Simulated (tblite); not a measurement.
C2H10BN, charge -1, doublet, at the geometry of the source list (a state made from the parent by changing its charge; the spin is typed, not shown lowest); IPEA1-xTB (tblite).

tblite was given this input:
```
$ tblite run mol.xyz --method ipea1 --charge -1 --spin 1 --json tblite.json --no-restart

# file mol.xyz
14

B      1.25460000     0.28220000     0.81690000
H      1.84900000    -0.72330000     1.06550000
H      1.76290000     0.91750000    -0.05490000
H      1.03460000     0.93010000     1.79660000
C     -0.10710000    -1.14110000    -0.83750000
N     -0.21740000    -0.18940000     0.25800000
C     -1.03850000     0.95350000    -0.11320000
H     -1.08970000    -1.47870000    -1.18160000
H      0.41760000    -0.66330000    -1.66360000
H      0.47850000    -1.99910000    -0.51580000
H     -0.63880000    -0.65320000     1.05850000
H     -2.04080000     0.64840000    -0.42920000
H     -0.55050000     1.48220000    -0.93080000
H     -1.11440000     1.63410000     0.73130000
```

Output, abridged:

```
xTB calculator
 | screened Coulomb repulsion
 | Coulomb electrostatics
 |  * isotropic Klopman-Ohno-Mataga-Nishimoto electrostatics
 |  * onsite third-order electrostatics
 | DFT-D3(BJ) dispersion correction

halogen bonding energy    0.0000000000000E+00 Eh
repulsion energy          2.6255511697361E-01 Eh
dispersion energy        -4.2465788990595E-03 Eh
number of electrons       2.7000000000000E+01 e
integral cutoff           4.0000000000000E+01 bohr

------------------------------------------------------------
  cycle        total energy    energy error   density error
------------------------------------------------------------
      1     -16.00458702142  -1.6262896E+01   4.7156273E-01
      2     -16.05423796037  -4.9650939E-02   3.2658444E-01
      3     -15.89066250582   1.6357545E-01   1.7236275E-01
      4     -16.12835388122  -2.3769138E-01   8.7207655E-03
      5     -16.12862363813  -2.6975691E-04   2.6294658E-03
      6     -16.12862989966  -6.2615296E-06   1.0693331E-03
      7     -16.12862612498   3.7746774E-06   7.7432286E-04
      8     -16.12863233955  -6.2145679E-06   2.1483509E-04
      9     -16.12863250051  -1.6095675E-07   6.0246834E-05
     10     -16.12863252918  -2.8666026E-08   5.5902846E-06
------------------------------------------------------------

electronic energy        -1.6386941067250E+01 Eh
total energy             -1.6128632529175E+01 Eh

Post processing:
 | Mayer-Wiberg bond orders

[Info] JSON dump of results written to 'tblite.json'
```
